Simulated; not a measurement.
Program: an electronic-structure code. Geometries: PBE0-D4/def2-TZVP. ΔE: electronic, gas phase. CCSD(T)/CBS is the MP2 limit (def2-TZVPP, def2-QZVPP) plus CCSD(T) − MP2 in def2-TZVPP, frozen cores. This one scheme is used for every species. DFT in def2-TZVPP. Each species was taken in one conformer, which may not be the lowest.

`NC(=O)[SiH2]CCl` → `NC(=O)CCl` + `[SiH2]`  (silylene formation by 1,1-elimination)

```json
{"level": "PBE-D4", "ΔE (kJ/mol)": "233.1", "difference from CCSD(T)/CBS": "4.7"}
{"level": "r2SCAN-D4", "ΔE (kJ/mol)": "245.4", "difference from CCSD(T)/CBS": "17.0"}
{"level": "PBE0-D4", "ΔE (kJ/mol)": "236.3", "difference from CCSD(T)/CBS": "7.9"}
{"level": "ωB97X-V", "ΔE (kJ/mol)": "234.8", "difference from CCSD(T)/CBS": "6.4"}
{"level": "B2PLYP", "ΔE (kJ/mol)": "222.7", "difference from CCSD(T)/CBS": "-5.7"}
{"level": "MP2/def2-QZVPP", "ΔE (kJ/mol)": "244.0", "difference from CCSD(T)/CBS": "15.6"}
{"level": "SCS-MP2/def2-QZVPP", "ΔE (kJ/mol)": "232.8", "difference from CCSD(T)/CBS": "4.4"}
{"level": "HF/CBS(def2)", "ΔE (kJ/mol)": "201.1", "difference from CCSD(T)/CBS": "-27.3"}
{"level": "MP2/CBS(def2)", "ΔE (kJ/mol)": "247.4", "difference from CCSD(T)/CBS": "19.0"}
{"level": "CCSD/CBS(def2)", "ΔE (kJ/mol)": "222.7", "difference from CCSD(T)/CBS": "-5.7"}
{"level": "CCSD(T)/CBS", "ΔE (kJ/mol)": "228.4", "difference from CCSD(T)/CBS": "0"}
```

Largest T1 diagnostic among the species: 0.014.

In def2-TZVPP, CCSD(T) changes the Hartree–Fock value by +19.7 kJ/mol (the triples alone add +5.6 kJ/mol) and MP2 changes it by +38.7 kJ/mol. The D4 term adds +12.5 kJ/mol with B3LYP and +6.9 kJ/mol with PBE0; it sums over pairs of atoms, weighted by their polarisabilities, and B3LYP, whose exchange is more repulsive, gets the larger term. From PBE to PBE0 (25 % exact exchange), in def2-TZVPP and without D4, ΔE moves by +4.1 kJ/mol.

B3LYP here is the variant with VWN-RPA as its local correlation; programs differ in this.

CCSD(T)/CBS has its own doubt, a few kJ/mol and more with outer-core shells, so smaller differences from it don't rank the levels.

Wall times of runs on species here (3 to 12 atoms): CCSD(T)/def2-QZVPP single point, 2.1 s on 2 threads; r2SCAN-D4/def2-TZVPP single point (3 runs), 0.55 to 7.5 s each on 2 threads, plus one NVIDIA H100 GPU for one of the runs; CCSD(T)/def2-TZVPP single point (3 runs), 0.35 s to 3.4 min each on 2 threads, plus one NVIDIA H100 GPU for one of the runs; PBE0-D4/def2-TZVP vibrational analysis (2 runs), 0.9 s to 3.4 min each on 2 threads. They ran on AMD EPYC 7R13 or Arm Neoverse V1 (where recorded). Some hosts and some GPUs were shared, so the times are rough. The program was a development build.
